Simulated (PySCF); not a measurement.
## A computed series [M(OCH3)2]+

Computed with PySCF 2.14.0, PBE0, def2-SVP on the ligands, density fitting, scalar-relativistic core potentials, no spin-orbit coupling, vacuum. Each member is relaxed from one template within its symmetry. Distances are means of the shortest metal–ligand contacts, charges and spins Mulliken's; removal energies are rigid, with the ligand's formal charge and no counterpoise, so too large; for an anion taken off a cation in vacuum most of it is the attraction of opposite charges, and multiply charged cations can part far more cheaply with an electron moved from ligand to metal. lcecp potentials hold a fixed number of 4f electrons in the core, out of states, spins and gaps.

```csv
metal,basis on the metal,point group,M–OCH3 (Å),charge on M (e),removal of one OCH3 (eV),unstable modes (below −25 cm⁻¹)
Er,lcecp-1-SVP with ECP57,C2,1.934,1.40,16.58,2 (soft)
```

**Question.** Order these by the M–OCH3 distance, lowest first.
A. Sm, lcecp-1-SVP with ECP51
B. La, lcecp-1-SVP with ECP46
C. Lu, lcecp-1-SVP with ECP60
D. Tb, lcecp-1-SVP with ECP54
E. Pr, lcecp-1-SVP with ECP48

**Answer.** C (1.915), D (1.966), A (1.999), E (2.037), B (2.068).

**Question.** What else do they give?

**Answer.** 
| metal | basis on the metal | point group | M–OCH3 (Å) | charge on M (e) | removal of one OCH3 (eV) | unstable modes (below −25 cm⁻¹) |
| --- | --- | --- | --- | --- | --- | --- |
| La | lcecp-1-SVP with ECP46 | C2v | 2.068 | 1.50 | 15.54 | 2 (soft) |
| Pr | lcecp-1-SVP with ECP48 | C2v | 2.037 | 1.45 | 15.76 | 2 (soft) |
| Sm | lcecp-1-SVP with ECP51 | C2v | 1.999 | 1.42 | 16.03 | 2 (soft) |
| Tb | lcecp-1-SVP with ECP54 | C2 | 1.966 | 1.41 | 16.30 | 2 (soft) |
| Lu | lcecp-1-SVP with ECP60 | C2 | 1.915 | 1.36 | 16.82 | 2 (soft) |

From La to Lu the M–OCH3 distance shrinks by 0.15 Å, the lanthanide contraction, and the energy to remove one OCH3 rises by 1.28 eV.

Members with unstable modes aren't minima as they stand: saddle points kept by symmetry or, where the modes are soft, flat surfaces and noise. Moved off a saddle point of the template and relaxed again: Tb, Er, Lu. One start shape was tried for each, so a minimum needn't be the lowest isomer.

Time and hardware: 24 timed runs behind this (inputs of 11 atoms) took 0.8 s to 3.3 min of wall time each (median 25 s), on 2 threads of various Arm Neoverse and Intel Xeon processors. The hosts were shared with other jobs, which can slow a run.
